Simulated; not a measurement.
Values are calculated unless marked as measured or tabulated.
Lv I, 116 electrons, occupied as [Rn] 5f14 6d10 7s2 7p4 (a chosen configuration; the ground configuration is not known).

Level of theory: Dirac Kohn-Sham, BLYP, spin-unpolarised, spherical densities, finite nucleus; open shells fill j = l - 1/2 first; Fermi nuclear charge, rms radius 6.12 fm (estimated from 0.836 A^(1/3) + 0.57 fm) (a radial shooting solver on a logarithmic mesh with Libxc functionals).

Energy parts (hartree):
| part | energy |
|---|---|
| total | -52241.3676 |
| kinetic | 77918.1382 |
| electron-nucleus | -147748.9061 |
| Hartree | 18348.3574 |
| exchange-correlation | -758.9570 |

Orbitals (lengths in bohr, moments of r in powers of bohr; r(max) is where P^2 peaks; r(90%) holds 90 % of the orbital's charge):
orbital  occ.  eigenvalue (hartree)   <1/r>    r(max)  r(90%)
1s1/2       2             -7753.860   204.4  0.004763  0.0176
2s1/2       2             -1604.178   55.60   0.03223  0.0610
2p1/2       2             -1570.171   57.03   0.02032  0.0509
2p3/2       4             -1080.629   30.00   0.03314  0.0699
3s1/2       2             -433.6392   19.23   0.09351   0.149
3p1/2       2             -415.5483   19.46   0.08445   0.141
3p3/2       4             -296.4368   12.29    0.1091   0.176
3d3/2       4             -266.6909   12.19   0.08219   0.155
3d5/2       6             -247.3394   11.21   0.08808   0.164
4s1/2       2             -126.2863   8.117    0.2075   0.309
4p1/2       2             -117.0858   8.098    0.2012   0.305
4p3/2       4             -82.74381   5.671    0.2460   0.368
4d3/2       4             -68.15271   5.504    0.2320   0.363
4d5/2       6             -62.84251   5.154    0.2432   0.379
4f5/2       6             -43.74906   4.946    0.1976   0.360
4f7/2       8             -42.16831   4.816    0.2023   0.367
5s1/2       2             -34.10230   3.753    0.4116   0.594
5p1/2       2             -29.85832   3.669    0.4134   0.606
5p3/2       4             -19.76100   2.730    0.4962   0.728
5d3/2       4             -13.50884   2.532    0.5097   0.776
5d5/2       6             -12.11927   2.387    0.5322   0.811
5f5/2       6              -4.65585   2.045    0.5619   0.947
5f7/2       8              -4.34238   1.991    0.5737   0.970
6s1/2       2              -6.86991   1.701    0.8033    1.18
6p1/2       2              -5.24765   1.598    0.8356    1.26
6p3/2       4              -2.94256   1.197     1.023    1.57
6d3/2       4              -1.01984  0.9575     1.182    2.00
6d5/2       6              -0.81606  0.8887     1.250    2.15
7s1/2       2              -0.73170  0.6598     1.754    2.86
7p1/2       2              -0.35229  0.5458     1.995    3.52
7p3/2       2              -0.12926  0.3626     2.766    5.31

The highest occupied level is 7p3/2 at -3.517 eV. The density falls to 0.001 e/bohr^3 at r = 4.86 bohr.

Cost: the calculation behind this took 0.24 s of wall time on one thread (processor not recorded).
